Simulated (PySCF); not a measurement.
PySCF input:

```python
from pyscf import gto, scf, dft

mol = gto.M(
    atom='''
    B    -0.85573650   -0.00493450   -0.02237294
    N     0.51584742   -0.10079013    0.00863416
    H    -1.47797506    1.01043132    0.00900960
    H     1.13550828    0.69831676    0.06203764
    H     1.01021735   -0.97854462   -0.01962167
    ''',
    basis='def2-tzvpd',
    charge=0,
    spin=1,
    verbose=4,
)

mf = dft.UKS(mol, xc='m062x').density_fit(auxbasis='def2-universal-jkfit')
mf.grids.level = 4
mf.conv_tol = 1e-9
mf.max_cycle = 100
mf.max_memory = 1500
mf.kernel()
if not mf.converged:
    mf = mf.newton()
    mf.kernel(mf.make_rdm1())
for _ in range(2):
    mo, _, stable, _ = mf.stability(return_status=True)
    if stable:
        break
    mf.kernel(mf.make_rdm1(mo, mf.mo_occ))
mf.analyze()
```

Predict the final energy.

-81.35806 Eh (M06-2X/def2-TZVPD).

It need not be the lowest isomer of its formula.
